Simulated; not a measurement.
Md LXV, 37 electrons, occupied as [Kr] 4d1. Calculated with a radial shooting solver on a logarithmic mesh with Libxc functionals: non-relativistic Kohn-Sham, PBE, spin-polarised, spherical densities, point nucleus; open shells are filled with parallel spins first (spin-orbit coupling, left out, can overturn this in heavy ions); relativity is left out, which matters for an element this heavy.

Radial electron density D(r) = 4 pi r^2 rho(r):

| r (bohr) | D(r) (e/bohr) | spin D(r) |
|---|---|---|
| 0.001845 | 22.02 | -0.0000714 |
| 0.002346 | 32.17 | -0.000104 |
| 0.002958 | 45.23 | -0.000146 |
| 0.003761 | 62.21 | -0.000198 |
| 0.004781 | 81.99 | -0.000251 |
| 0.006078 | 102.4 | -0.000275 |
| 0.007665 | 119.5 | -0.000177 |
| 0.009744 | 130.2 | 0.000373 |
| 0.01239 | 131.4 | 0.00246 |
| 0.01575 | 126.1 | 0.00958 |
| 0.02002 | 123.9 | 0.0319 |
| 0.02525 | 135.4 | 0.0926 |
| 0.03209 | 161.9 | 0.250 |
| 0.0408 | 184.6 | 0.593 |
| 0.05186 | 180.7 | 1.18 |
| 0.06541 | 158.4 | 1.84 |
| 0.08315 | 153.2 | 2.07 |
| 0.1057 | 170.9 | 1.26 |
| 0.1344 | 155.2 | 0.0778 |
| 0.1708 | 93.06 | 0.757 |
| 0.2154 | 55.85 | 3.53 |
| 0.2739 | 51.96 | 4.95 |
| 0.3482 | 32.49 | 2.96 |
| 0.4426 | 8.498 | 0.751 |
| 0.5582 | 0.8614 | 0.0787 |
| 0.7096 | 0.02340 | 0.00236 |
| 0.902 | 0.0001357 | 0.0000161 |

D(r) has 3 maxima, at r = 0.0113, 0.0446, 0.113 bohr, and minima at 0.0188, 0.0768 bohr, inside which lie 1.89, 11.34 electrons.

The run behind this took 0.16 s on one thread (processor not recorded).
